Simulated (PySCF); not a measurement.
A PySCF script (with the pyscf-properties extension) for the NMR shieldings of `C=C[P@@](C)(CO)=N[SiH3]`, C4H12NOPSi, on a GFN2-xTB geometry:

```python
import basis_set_exchange as bse
import numpy as np
from pyscf import gto, dft
from pyscf.prop import nmr

atoms = """
C    -2.094536   -1.353645    0.852121
C    -1.378426   -0.253538    1.019546
P    -0.079987    0.335997   -0.101390
C    -0.368991   -0.454214   -1.734959
C    -0.407362    2.139724   -0.344684
O     0.758135    2.715451   -0.845498
N     1.387000    0.293659    0.453969
Si    2.302391   -1.076474    0.947482
H    -2.780937   -1.706263    1.605907
H    -2.039496   -1.937930   -0.051606
H    -1.422074    0.308318    1.946717
H    -1.401912   -0.348666   -2.058131
H    -0.095087   -1.506201   -1.676567
H     0.295407    0.042765   -2.442190
H    -1.217661    2.309116   -1.060907
H    -0.694810    2.582940    0.624244
H     1.495757    2.254815   -0.404334
H     2.582332   -1.989676   -0.171669
H     1.621136   -1.865755    1.984120
H     3.533973   -0.479742    1.454792
"""
names = dict.fromkeys(["C", "P", "O", "N", "Si", "H"], "pcSseg-1")
basis = {el: gto.basis.parse(bse.get_basis(n, elements=[el], fmt="nwchem")) for el, n in names.items()}
mol = gto.M(atom=atoms, basis=basis, charge=0, verbose=0)
mf = dft.RKS(mol, xc="PBE0")
mf.grids.level = 2
mf.grids.alignment = dft.numint.BLKSIZE   # the property module wants whole blocks of grid points
mf.conv_tol = 1e-9
mf.kernel()

calc = nmr.RKS(mf)   # GIAO
C = mf.mo_coeff
Co = C[:, mf.mo_occ > 0]
resp = mf.gen_response(singlet=True, hermi=2)
def vind(x):   # induced exchange potential for any number of trial vectors
    d = np.einsum("pi,xij,qj->xpq", C, 2 * x.reshape(-1, C.shape[1], Co.shape[1]), Co, optimize=True)
    return np.einsum("xpq,pi,qj->xij", resp(d - d.transpose(0, 2, 1)), C, Co, optimize=True).ravel()
mo1, _ = nmr.rhf.solve_mo1(calc, with_cphf=vind)
sigma = calc.kernel(mo1)
for i, s in enumerate(sigma):   # ppm
    print("%2d %-2s %9.2f" % (i, mol.atom_pure_symbol(i), np.trace(s) / 3))
```

Task: What does it print?

Result: 
```
 0 C      48.84
 1 C      44.28
 2 P     322.64
 3 C     175.01
 4 C     122.59
 5 O     339.05
 6 N     231.16
 7 Si    415.65
 8 H      25.30
 9 H      25.65
10 H      25.47
11 H      30.71
12 H      29.98
13 H      29.92
14 H      27.89
15 H      27.80
16 H      28.34
17 H      26.80
18 H      26.90
19 H      26.79
```

These numbers come from an equivalent density-fitted implementation of the same equations, which agrees with the script to about 0.01 ppm for H and up to a few tenths of a ppm for heavy atoms, so last digits may differ.

Task: Turn these shieldings into chemical shifts. Chemical shifts δ = σref − σ; TMS for ¹³C (186.93 ppm), ²⁹Si (349.16 ppm), ¹H (31.72 ppm); ³¹P (318.38 ppm) vs H3PO4; ¹⁷O (336.08 ppm) against H2O; ¹⁵N (267.73 ppm) vs NH3, all at this level.

Result: Averaging equivalent atoms: C 1: 142.6; C 0: 138.1; C 4: 64.3; C 3: 11.9; P 2: -4.3; O 5: -3.0; N 6: 36.6; Si 7: -66.5; H 8: 6.41; H 10: 6.25; H 9: 6.07; H 17/18/19: 4.89; H 15: 3.92; H 14: 3.83; H 16: 3.37; H 11/12/13: 1.51 ppm. Experimental scales use liquid or dissolved standards, which lie at an offset from isolated NH3 (liquid NH3: subtract about 20 ppm) and H2O (liquid H2O: subtract about 36 ppm) and H3PO4.

Size and cost of the density-fitted run: 210 basis functions, 40 s wall time on 1 thread of an Arm Neoverse V1, shared host; peak memory 1 GiB.
